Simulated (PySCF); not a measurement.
In(H)(OH)2(NH3) (H6InNO2), SMILES N.[OH][InH][OH] (of its parts, which are bonded in the computed structure), neutral, multiplicity 1.

Coordinates come from a B3LYP-D3(BJ)/def2-SVP optimisation. The structure was generated by enumeration; whether it is a known compound was not checked. The def2 effective core potentials stand for the cores of In; spin–orbit coupling is left out. One conformer was computed; it need not be the lowest.

Computed with PBE/def2-TZVP (PySCF).

Gas-phase values at a fixed geometry.

Computed frontier levels, gap, dipole moment and polarisability:
```yaml
highest_occupied_level: -5.80 eV
lowest_empty_level: -1.15 eV
orbital_gap: 4.64 eV
dipole_moment: 3.09 D
quadrupole, principal values (traceless, Buckingham form, about the centre of nuclear charge): -11.74, -3.65, 15.39 D·Å
mean_static_polarisability: 58.0 bohr³ (8.59 Å³)
polarisability_principal_values: 54.5, 57.8, 61.6 bohr³
```
